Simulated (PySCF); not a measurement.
Species: C4H10NSi2 (doublet state).
Structure used (GFN2-xTB), in Å, numbered top down from 1:
```
atom  x, y, z in Å
C1     3.650    0.415   -1.797
C2     2.696   -0.168   -1.355
Si3    1.192   -0.968   -0.627
Si4   -0.248    0.683    0.169
N5     0.677    1.501    1.382
C6    -1.743    0.022    1.002
C7    -2.873   -0.598    0.273
H8     4.491    0.911   -2.191
H9     0.589   -1.762   -1.711
H10    1.701   -1.916    0.376
H11   -0.684    1.552   -0.952
H12    1.613    1.790    1.150
H13    0.229    2.222    1.924
H14   -1.760   -0.115    2.074
H15   -2.827   -0.383   -0.792
H16   -2.880   -1.686    0.403
H17   -3.829   -0.237    0.662
```

The hyperfine couplings belong to this conformer and change with its torsions.

The species is `C#C[SiH2][Si@H](N)[CH]C` [radical].

Theory: UKS B3LYP, pcH-1 on C H N Si, non-relativistic, mean-field spin-orbit, GIAO in PySCF 2.14.0. Isolated species at its GFN2-xTB geometry (one conformer only). Couplings are sensitive to structure, and on GFN2-xTB geometries they can be far from those on DFT ones. Stability of the SCF solution: not tested.

(1) The isotropic 13C couplings are +84.9, -30.2, +10.9, +2.9 MHz. Assign them to C1; C2; C6; C7.

(2) Match the computed a_iso(29Si) values -79.5, +48.4 MHz with the sites Si3; Si4.

## Answers

(1) 
```json
{"site": "C1", "a_iso (MHz)": "+2.9", "ρ(0) (bohr⁻³)": "+0.0025", "position": "4 bonds from C6", "distance from C6 (Å)": "6.09", "spin population": "+0.01", "largest |T| (MHz)": "2.0"}
{"site": "C2", "a_iso (MHz)": "+10.9", "ρ(0) (bohr⁻³)": "+0.0097", "position": "3 bonds from C6", "distance from C6 (Å)": "5.03", "spin population": "0.00", "largest |T| (MHz)": "1.7"}
{"site": "C6", "a_iso (MHz)": "+84.9", "ρ(0) (bohr⁻³)": "+0.0756", "position": "largest spin population", "distance from C6 (Å)": "0.00", "spin population": "+0.97", "largest |T| (MHz)": "145.3"}
{"site": "C7", "a_iso (MHz)": "-30.2", "ρ(0) (bohr⁻³)": "-0.0269", "position": "1 bond from C6", "distance from C6 (Å)": "1.48", "spin population": "-0.08", "largest |T| (MHz)": "3.0"}
```

(2) 
```csv
site,a_iso (MHz),ρ(0) (bohr⁻³),position,distance from C6 (Å),spin population,largest |T| (MHz)
Si3,-79.5,+0.0896,2 bonds from C6,3.50,+0.05,12.2
Si4,+48.4,-0.0545,1 bond from C6,1.83,-0.03,2.2
```

ρ(0) is the spin density at the nucleus and T the dipolar tensor; a_iso includes a spin–orbit part; entries for several nuclei are means. The largest Mulliken spin populations are on C6 (+0.97) and C7 (-0.08). No atom but C6 exceeds +0.15. The positive populations add up to 1.15 and the negative ones to -0.15, together 2S = 1. The angles at C6 add up to 358.9°, so it is planar; its axial dipolar tensor and the negative coupling of its proton fit spin in a p orbital normal to that plane.

The spin density at the nucleus, in bohr⁻³, is negative for Si4 (-0.0545), C7 (-0.0269) and H14 (-0.0118), for instance. A restricted open-shell determinant has no negative spin density anywhere; here it arises because α and β orbitals differ (spin polarisation).

Means are taken over nuclei equivalent by connectivity, which assumes that they swap fast. The three 1H nuclei of mean +76.4 MHz run from 4.0 to 130.1 MHz in the frozen geometry.

The PySCF run behind this (17 atoms in its input) needed 85 s on one thread of Arm Neoverse V2, with a peak memory of 1 GiB. The host was shared with other jobs, which can slow a run.
